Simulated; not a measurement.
`C[S][Al]([CH3])[Cl]` and `[CH3][Al]([Cl])[O][SiH3]` differ in one atom or group.

PBE0-D4/def2-TZVP geometries, multiplicity 1. Each molecule was computed in one conformer, which needn't be the lowest.

```
                                          property  `C[S][Al]([CH3])[Cl]`
             HOMO energy (ωB97M-V/def2-TZVPP) / eV                  -9.39
size of the dipole moment (ωB97M-V/def2-TZVPP) / D                   0.31
    zero-point energy (PBE0-D4/def2-TZVP) / kJ/mol                  201.5
              HOMO–LUMO gap (PBE0/def2-TZVPP) / eV                   6.67
                 HOMO energy (PBE/def2-TZVPP) / eV                  -6.05
                LUMO energy (PBE0/def2-TZVPP) / eV                  -0.56
```

Problem. Give the same properties after the change, and the shifts. (An estimate is asked.)

Solution. Computed: 
```
                                          property  `[CH3][Al]([Cl])[O][SiH3]`  shift
             HOMO energy (ωB97M-V/def2-TZVPP) / eV                      -10.96  -1.57
size of the dipole moment (ωB97M-V/def2-TZVPP) / D                        1.64   1.33
    zero-point energy (PBE0-D4/def2-TZVP) / kJ/mol                       176.1  -25.4
              HOMO–LUMO gap (PBE0/def2-TZVPP) / eV                        8.21   1.54
                 HOMO energy (PBE/def2-TZVPP) / eV                       -7.29  -1.24
                LUMO energy (PBE0/def2-TZVPP) / eV                       -0.49   0.07
```

With PBE0 the HOMO falls by 1.48 eV and the LUMO rises by 0.07 eV, so the gap widens by about 1.55 eV. PBE moves the HOMO by -1.24 eV and ωB97M-V by -1.57 eV. Dipoles are sizes alone; their direction can turn.

Positive LUMOs are unbound, so they and the gaps depend on the basis.

Wall times of runs on species here (11 atoms): PBE0-D4/def2-TZVPP single point (2 runs), 2.5 to 4.2 s each; B97M-V/def2-TZVPP single point (2 runs), 4.8 to 9 s each; wB97M-V/def2-TZVPP single point (2 runs), 7.5 to 13 s each; PBE0-D4/def2-TZVP relaxation (2 runs), 31 s to 2.9 min each; PBE0-D4/def2-TZVP vibrational analysis (2 runs), 1.8 to 3.7 min each. They ran on 4 threads (processor not recorded). The program was a development build.
